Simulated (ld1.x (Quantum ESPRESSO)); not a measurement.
# Which change was made? (Po, PAW)

polonium (Po), PAW, made with ld1.x (Quantum ESPRESSO) 7.5 (PBE, scalar-relativistic). Core [Xe] 4f14, reference 5d10 6s2 6p4. Waves: 6s (bound): rcut 2.00, rcutus 2.15 bohr; 6s channel at 2.05 Ry: rcut 2.00, rcutus 2.15 bohr; 6p (bound): rcut 1.85, rcutus 2.20 bohr; 6p channel at 4.05 Ry: rcut 1.85, rcutus 2.20 bohr; 5d (bound): rcut 1.35, rcutus 1.85 bohr; 5d channel at -1.3 Ry: rcut 1.35, rcutus 1.85 bohr. Local part: all-electron potential smoothed inside 1.95 bohr (lloc = -1). Core correction: a·sin(br)/r model core, default radius (ld1.x builds one for every PAW set, though the input has nlcc=.false.). Augmentation charge: BESSEL, radius 1.40 bohr.

Cutoffs, loose and tight: the cutoffs (Ry, on a coarse ladder) from which the occupation-weighted sum of valence levels, in a spherical-Bessel basis at the reference potential, stays within 10 and 1 mRy of its value at 400 Ry. They do not see the model core or the augmentation charge, which bear on the density cutoff. Test errors are all-electron minus pseudo excitation energies from the reference, over the configurations 5d10 6s2 6p3; 5d10 6s2 6p2; 5d10 6s2 6p1; 5d10 6s2 6p3.5; 5d9 6s2 6p4; 5d10 6s0 6p6; 5d10 6s2 6p4.3; variants that change the core or the reference have their own tests.

The base gives: outcome: generated; cutoff, loose: 35 Ry; cutoff, tight: 60 Ry; bound ghosts: none; largest test error (meV): +47.

(1) After one change the result is: outcome: generated; cutoff, loose: 35 Ry; cutoff, tight: 70 Ry; bound ghosts: none; largest test error (meV): +60. Which change was it?
A. core correction a·sin(br)/r model core inside 1.46 bohr
B. core correction a·sin(br)/r model core inside 0.86 bohr
C. core correction a·sin(br)/r model core inside 1.22 bohr

Answers

(1) A. The others give: core correction a·sin(br)/r model core inside 0.86 bohr → outcome: generated; cutoff, loose: 35 Ry; cutoff, tight: 70 Ry; bound ghosts: none; largest test error (meV): +100 | core correction a·sin(br)/r model core inside 1.22 bohr → outcome: generated; cutoff, loose: 35 Ry; cutoff, tight: 70 Ry; bound ghosts: none; largest test error (meV): +76.

Timing: 4 timed runs behind this took 2.4 to 3.6 s of wall time each, on one thread (processor not recorded).
